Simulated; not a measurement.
Abstraction of Cl: GaHCl2 + C2H5ClGa → GaHCl + C2H5Cl2Ga

Species: GaHCl2 `[Cl][GaH][Cl]`, singlet; C2H5ClGa `C[CH2][Ga][Cl]`, doublet; GaHCl `[Cl][GaH]`, doublet; C2H5Cl2Ga `C[CH2][Ga]([Cl])[Cl]`, singlet. A radical takes Cl: the energy is the difference in strength between two Ga–Cl bonds in different surroundings.

Shapes, held fixed at every level: PBE0-D4/def2-TZVP. Flexible molecules stand in one conformer, not always the lowest. Programs: an electronic-structure code. Electronic energies: no zero-point or thermal term.

| level | kind | ΔE (kJ/mol) | less CCSD(T)/def2-TZVPP | core time (sum over the molecules) |
| --- | --- | --- | --- | --- |
| SPW92/def2-TZVPP | LDA | +1.6 | +2.7 | 21 s |
| r2SCAN-D4/def2-TZVPP | meta-GGA | -0.2 | +0.9 | 92 s |
| B3LYP-D4/def2-TZVPP | global hybrid | +0.5 | +1.6 | 76 s |
| r2SCAN0-D4/def2-TZVPP | global hybrid | -1.6 | -0.5 | 1.7 min |
| wB97X-V/def2-TZVPP | range-separated hybrid | -1.1 | 0.0 | 2.5 min |
| B2PLYP/def2-TZVPP | double hybrid | +0.2 | +1.3 | 86 s |
| CCSD/def2-SVP | coupled cluster or CI | -3.3 | -2.2 | – |
| CCSD(T)/def2-TZVPP | coupled cluster or CI | -1.1 | 0.0 | 57 min |

The highest level, CCSD(T)/def2-TZVPP, gives ΔE = -1.1 kJ/mol; the levels span -3.3 to +1.6. That is about zero within the method's error. They disagree on the sign: 3 of 8 are positive. The column of differences is taken from that level and isn't an error. No measured value is set beside it here. Open shells run unrestricted. Relativity is left out for Ga. Outer-core shells of Ga are correlated in most correlated rows, in sets that cover them unevenly. Core time is wall time times threads, on shared x86 and Arm servers, and rough.

Run times: 35 timed runs behind this (inputs of 3 to 10 atoms) needed 1.3 s to 8.9 min of wall time each (median 8 s), on 2 to 4 threads of Arm Neoverse V1 (where recorded). Among them: B3LYP-D4/def2-TZVPP single point (4 runs), 3.2 to 8 s each; r2SCAN-D4/def2-TZVPP single point (4 runs), 4.1 to 11 s each; wB97X-V/def2-TZVPP single point (4 runs), 8.5 to 17 s each; CCSD(T)/def2-TZVPP single point (4 runs), 12 s to 8.9 min each. Each time covers all that its run computed. Some hosts were shared with other jobs. The program was a development build.
